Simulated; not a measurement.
Fl, configuration [Rn] 5f14 6d9 7s2 7p3 (a chosen configuration; the ground configuration is not known).

Method: scalar-relativistic Kohn-Sham, r2SCAN, spin-polarised, spherical densities, finite nucleus; open shells are filled with parallel spins first (spin-orbit coupling, left out, can overturn this in heavy ions); meta-GGA in the generalised Kohn-Sham scheme; Fermi nuclear charge, rms radius 6.1 fm (estimated from 0.836 A^(1/3) + 0.57 fm); computed with a radial shooting solver on a logarithmic mesh with Libxc functionals.

Energy parts (eV):
part                       energy
total                 -1339801.18
kinetic                1802597.79
electron-nucleus      -3596350.03
Hartree                 473145.27
exchange-correlation    -19194.22

Orbitals (lengths in bohr, moments of r in powers of bohr; <r^-3> diverges for s and p1/2; r(max) is where P^2 peaks):
1s up: occ. 1; eigenvalue (eV) -202031.1; <r^2> 0.0001318; r(max) 0.005005
1s down: occ. 1; eigenvalue (eV) -202031.1; <r^2> 0.0001318; r(max) 0.005005
2s up: occ. 1; eigenvalue (eV) -41555.48; <r^2> 0.001910; r(max) 0.03306
2s down: occ. 1; eigenvalue (eV) -41555.41; <r^2> 0.001910; r(max) 0.03306
2p up: occ. 3; eigenvalue (eV) -30797.06; <r^2> 0.002035; <r^-3> 126800; r(max) 0.03107
2p down: occ. 3; eigenvalue (eV) -30796.98; <r^2> 0.002035; <r^-3> 126800; r(max) 0.03107
3s up: occ. 1; eigenvalue (eV) -11212.96; <r^2> 0.01248; r(max) 0.09611
3s down: occ. 1; eigenvalue (eV) -11212.93; <r^2> 0.01248; r(max) 0.09611
3p up: occ. 3; eigenvalue (eV) -8345.170; <r^2> 0.01525; <r^-3> 33710; r(max) 0.1053
3p down: occ. 3; eigenvalue (eV) -8345.142; <r^2> 0.01525; <r^-3> 33710; r(max) 0.1053
3d up: occ. 5; eigenvalue (eV) -6665.869; <r^2> 0.01311; <r^-3> 2865; r(max) 0.08761
3d down: occ. 5; eigenvalue (eV) -6665.814; <r^2> 0.01311; <r^-3> 2865; r(max) 0.08761
4s up: occ. 1; eigenvalue (eV) -3246.881; <r^2> 0.05571; r(max) 0.2134
4s down: occ. 1; eigenvalue (eV) -3246.809; <r^2> 0.05571; r(max) 0.2134
4p up: occ. 3; eigenvalue (eV) -2318.478; <r^2> 0.07141; <r^-3> 9883; r(max) 0.2403
4p down: occ. 3; eigenvalue (eV) -2318.427; <r^2> 0.07141; <r^-3> 9882; r(max) 0.2404
4d up: occ. 5; eigenvalue (eV) -1677.512; <r^2> 0.07724; <r^-3> 795.0; r(max) 0.2434
4d down: occ. 5; eigenvalue (eV) -1677.445; <r^2> 0.07723; <r^-3> 795.0; r(max) 0.2434
4f up: occ. 7; eigenvalue (eV) -1092.387; <r^2> 0.06958; <r^-3> 186.1; r(max) 0.2051
4f down: occ. 7; eigenvalue (eV) -1092.316; <r^2> 0.06958; <r^-3> 186.1; r(max) 0.2051
5s up: occ. 1; eigenvalue (eV) -863.1825; <r^2> 0.2149; r(max) 0.4253
5s down: occ. 1; eigenvalue (eV) -862.9732; <r^2> 0.2149; r(max) 0.4253
5p up: occ. 3; eigenvalue (eV) -555.1456; <r^2> 0.2902; <r^-3> 2827; r(max) 0.4891
5p down: occ. 3; eigenvalue (eV) -554.9808; <r^2> 0.2903; <r^-3> 2826; r(max) 0.4891
5d up: occ. 5; eigenvalue (eV) -319.5881; <r^2> 0.3702; <r^-3> 203.5; r(max) 0.5368
5d down: occ. 5; eigenvalue (eV) -319.4341; <r^2> 0.3700; <r^-3> 203.5; r(max) 0.5368
6s up: occ. 1; eigenvalue (eV) -169.0479; <r^2> 0.8733; r(max) 0.8369
6s down: occ. 1; eigenvalue (eV) -168.5517; <r^2> 0.8718; r(max) 0.8363
5f up: occ. 7; eigenvalue (eV) -104.3865; <r^2> 0.5236; <r^-3> 35.86; r(max) 0.5874
5f down: occ. 7; eigenvalue (eV) -104.1513; <r^2> 0.5225; <r^-3> 35.91; r(max) 0.5874
6p up: occ. 3; eigenvalue (eV) -83.5816; <r^2> 1.365; <r^-3> 594.5; r(max) 1.016
6p down: occ. 3; eigenvalue (eV) -82.8483; <r^2> 1.361; <r^-3> 596.7; r(max) 1.015
6d up: occ. 5; eigenvalue (eV) -21.3148; <r^2> 2.654; <r^-3> 27.21; r(max) 1.284
6d down: occ. 4; eigenvalue (eV) -20.2263; <r^2> 2.565; <r^-3> 27.87; r(max) 1.280
7s up: occ. 1; eigenvalue (eV) -18.8449; <r^2> 5.172; r(max) 1.873
7s down: occ. 1; eigenvalue (eV) -16.8289; <r^2> 4.837; r(max) 1.843
7p up: occ. 3; eigenvalue (eV) -5.1111; <r^2> 11.97; <r^-3> 52.51; r(max) 2.696

The highest occupied level is 7p up at -5.111 eV. The spin density at the nucleus is -317.9 e/bohr^3 (1s -7.0, 2s -4.2, 3s 8.7, 4s 11.4, 5s 1.5, 6s -71.9, 7s -256.3). The density falls to 0.001 e/bohr^3 at r = 4.91 bohr. Summed over all electrons, <r^2> = 95.12 bohr^2, which gives a Langevin (diamagnetic) susceptibility term of -75.3 x 10^-6 cm^3/mol.

Timing: the calculation behind this took 0.31 s of wall time on one thread (processor not recorded).
